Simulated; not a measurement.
Reactions of `C[CH]1[AlH][SiH]1C`.

Gas-phase electronic energies from the program, PBE0-D4/def2-TZVP geometries. CCSD(T)/CBS is the MP2 limit (def2-TZVPP, def2-QZVPP) plus CCSD(T) − MP2 in def2-TZVPP, frozen cores. DFT in def2-TZVPP. Elements past krypton have def2 core potentials. For Hf, In, Se outer-core shells are correlated without core-valence functions, which leaves a few kJ/mol of doubt a bond. Scalar relativity is left out up to krypton. Each species was taken in one conformer, which may not be the lowest. Close contacts that the SMILES don't draw, and that count in the energies: H···Hf 2.70 Å in `C[S][Hf]([F])([F])[F]`.

| reaction | B2PLYP (kJ/mol) | PBE0-D4 (kJ/mol) | CCSD(T)/CBS(def2) (kJ/mol) |
| --- | --- | --- | --- |
| `C[C@H]1[AlH][Si@@H]1C` + `C[CH2][InH][CH](C)C` → `C[CH](C)[InH][CH](C)C` + `C[SiH]1[CH2][AlH]1` | -4 | -3 | -8 |
| `C[C@H]1[AlH][Si@@H]1C` + `N[Si](O)(F)Cl` → `CO[Si](N)(F)Cl` + `C[CH]1[AlH][SiH2]1` | 90 | 93 | 95 |
| `C[C@H]1[AlH][Si@@H]1C` + `[F][Hf]([F])([F])[SH]` → `C[S][Hf]([F])([F])[F]` + `C[CH]1[AlH][SiH2]1` | 57 | 57 | 56 |
| `C[C@H]1[AlH][Si@@H]1C` + `N=C[SeH]` → `C/N=C/[SeH]` + `C[SiH]1[CH2][AlH]1` | 1 | 4 | 5 |

Largest T1 diagnostic: 0.016, for `[F][Hf]([F])([F])[SH]`.

Wall times of runs on species here: PBE0-D4/def2-TZVP vibrational analysis (6 runs), 45 s to 3.7 min each. They ran on 2 to 4 threads of various AMD EPYC and Arm Neoverse processors (where recorded). Some shared hosts; development build.
